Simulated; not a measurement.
Values are calculated unless marked as measured or tabulated.
Correlation energies from several functionals, in hartree. Species: Fr [Rn] 7s1; Ra2+ [Rn]. Level of theory: non-relativistic Kohn-Sham, PBE, spin-polarised, spherical densities, point nucleus (a radial shooting solver on a logarithmic mesh with Libxc functionals). Every spin shell is full or empty, so the densities are truly spherical. Functionals are evaluated on that one density, not self-consistently.

functional       Fr     Ra2+
PW92        -9.0781  -9.1254
VWN5        -9.1140  -9.1615
Wigner      -4.6666  -4.6659
PBEsol      -6.0040  -6.0316
LYP         -4.7038  -4.7184
P86         -6.0369  -6.0623
AM05        -8.5643  -8.6126
OP (B88)    -4.6133  -4.6355
r2SCAN      -5.4187  -5.4371
B95         -6.6749  -6.7282
Tao-Mo      -5.2494  -5.2781

Two timed runs behind this took 0.34 s of wall time each, on one thread (processor not recorded).
